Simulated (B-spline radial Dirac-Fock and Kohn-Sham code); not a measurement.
# Auger decay of the 1s hole in Md³⁺

System: mendelevium as Md³⁺, configuration [Rn] 5f10 7s2 (an excited configuration).

Input of the calculation (task.json; shells as n, l, electrons):

```json
{"items": [{
  "Z": 101,
  "q": 3,
  "cfg": [[1, 0, 2], [2, 0, 2], [2, 1, 6], [3, 0, 2], [3, 1, 6], [3, 2, 10], [4, 0, 2], [4, 1, 6], [4, 2, 10], [4, 3, 14], [5, 0, 2], [5, 1, 6], [5, 2, 10], [5, 3, 10], [6, 0, 2], [6, 1, 6], [7, 0, 2]],
  "A": 258,
  "rrms": 5.8921,
  "do": ["binding", "quiet", "decay"],
  "holes": ["K", "L1", "L2", "L3", "M1", "M2", "M3", "M4", "M5", "N1", "N2", "N3", "N4", "N5", "N6", "N7"]
}]}
```

Run with: `python xray_run.py task.json out`

The computed values come from a B-spline atomic structure program: a relativistic independent-particle model: LDA orbitals of the hole state, radiative multipoles to third order, Auger rates from the Coulomb interaction with a continuum orbital, Dirac-Fock energies. Kinetic energies are configuration averages from the vacuum level; the two-hole energies are estimated from single-hole states. The rates lack the Breit term, which in heavy atoms raises K-L1L1 and K-L1L2.

```
transition  kinetic energy (eV)  width (meV)  share (%)
    K-L1L1              88294.2          279       11.3
    K-L1L2              89253.8          479       19.4
    K-L2L2              90090.1         23.5        1.0
    K-L1L3              95395.2          189        7.6
    K-L2L3              96280.1          397       16.0
    K-L3L3             102408.2          109        4.4
    K-L1M1             109475.2          116        4.7
    K-L1M2             109889.4          114        4.6
    K-L2M1             110418.8         80.0        3.2
    K-L1M3             111363.3         48.9        2.0
    K-L2M3             112313.5         86.9        3.5
    K-L1N1             114970.7         31.9        1.3
    K-L1N2             115169.7         31.5        1.3
    K-L1N3             115577.4         13.6        0.5
    K-L2N1             115926.5         20.7        0.8
    K-L3M1             116510.7         29.9        1.2
    K-L2N3             116534.7         23.2        0.9
    K-L3M2             116931.9         71.2        2.9
    K-L3M3             118409.2         47.7        1.9
    K-L3M4             119055.2         12.4        0.5
    K-L3N2             122211.6         18.4        0.7
    K-L3N3             122620.0         12.8        0.5
    K-M1M2             130907.2         19.4        0.8
    K-M2M3             132786.6         15.9        0.6
```

The listed channels hold 92 % of the non-radiative rate. Summed by principal shells, of 2.48 eV in all: KLL 59.6 %, KLM 26.0 %, KLN 7.1 %, KMM 2.7 %, KLO 1.9 %, KMN 1.5 %.
